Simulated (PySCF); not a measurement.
# Mo(C5H4Me)2I2: computed shieldings and shifts

Mo(C5H4Me)2I2, C12H14I2Mo, point group C2.

Cartesian coordinates in Å; atom numbers follow the order of the lines, from 1:
```xyz
29

Mo   -0.0421    0.0017    0.0032
C     0.3126    0.0532    2.3329
C     1.5522    0.3737    3.0936
C    -0.7413    0.9475    1.9389
C    -1.7900    0.1503    1.4072
C    -1.3909   -1.2260    1.4452
C    -0.1170   -1.2711    2.0316
H     2.4150   -0.1635    2.6726
H     1.4212    0.0552    4.1410
H     1.7729    1.4467    3.0725
H    -0.7504    2.0247    2.0910
H    -2.7538    0.5258    1.0715
H    -1.9667   -2.0848    1.1055
H     0.4694   -2.1698    2.2026
C     0.2297   -0.0507   -2.3398
C     1.4480   -0.3341   -3.1479
C    -0.7799   -0.9748   -1.9017
C    -1.8327   -0.2067   -1.3353
C    -1.4780    1.1811   -1.3944
C    -0.2290    1.2610   -2.0291
H     2.3066    0.2393   -2.7681
H     1.2614   -0.0319   -4.1918
H     1.7092   -1.3980   -3.1273
H    -0.7595   -2.0530   -2.0450
H    -2.7715   -0.6098   -0.9628
H    -2.0673    2.0248   -1.0403
H     0.3247    2.1755   -2.2242
I     2.0343    1.9132    0.0931
I     2.0933   -1.8417   -0.1641
```

GIAO calculations in PySCF 2.14 on the PBE0-D3(BJ)/def2-SVP structure: isolated species, scalar relativity only through the core potential, equivalent atoms averaged; basis pcSseg-1 (def2-TZVP on I, def2-TZVP on Mo).

(1) Give the isotropic shieldings (ppm) with B3LYP, PBE0.

(2) And the chemical shifts, against references computed in the same way?

(3) Which part of the shielding of C2/C15 depends on the functional?

Answers

(1) 
```
                atoms                             environment  B3LYP   PBE0
               C2/C15                carbon bonded to 3 C, Mo   62.4   69.1
        C4/C7/C17/C20             carbon bonded to 2 C, Mo, H   71.6   77.9
        C5/C6/C18/C19             carbon bonded to 2 C, Mo, H   89.6   96.0
               C3/C16                 carbon bonded to C, 3 H  159.8  165.2
      H11/H14/H24/H27  hydrogen on a carbon bonded to 2 C, Mo  26.09  25.89
      H12/H13/H25/H26  hydrogen on a carbon bonded to 2 C, Mo  27.53  27.36
H8/H9/H10/H21/H22/H23        hydrogen on a carbon bonded to C  29.10  28.99
   HOMO–LUMO gap (eV)                                       –   3.17   3.53
```

(2) 
```
                atoms  nucleus, reference  B3LYP   PBE0
               C2/C15       $^{13}$C, TMS  116.9  115.3
        C4/C7/C17/C20       $^{13}$C, TMS  107.6  106.5
        C5/C6/C18/C19       $^{13}$C, TMS   89.7   88.4
               C3/C16       $^{13}$C, TMS   19.4   19.2
      H11/H14/H24/H27        $^{1}$H, TMS   5.30   5.38
      H12/H13/H25/H26        $^{1}$H, TMS   3.85   3.91
H8/H9/H10/H21/H22/H23        $^{1}$H, TMS   2.28   2.28
```

(3) Diamagnetic: B3LYP 264, PBE0 264 ppm; paramagnetic: B3LYP -202, PBE0 -195 ppm. The diamagnetic part, set mainly by inner electrons, hardly moves; the paramagnetic part goes with low-lying magnetically allowed excitations and carries the spread.

I, Mo is described by an effective core potential, so it has no shielding of its own here; spin–orbit effects on the atoms bonded to it, which can be large, are absent, and the values of these neighbours are rough. The averaged C atoms aren't alike in the static structure (σ from 52 to 92 ppm); the average presumes fast exchange among these sites.

Timing: of two timed runs behind this (inputs of 29 atoms), the shorter took 1.7 min of wall time and the longer 2 min, on 2 threads of AMD EPYC 9R45. The hosts were shared with other jobs.
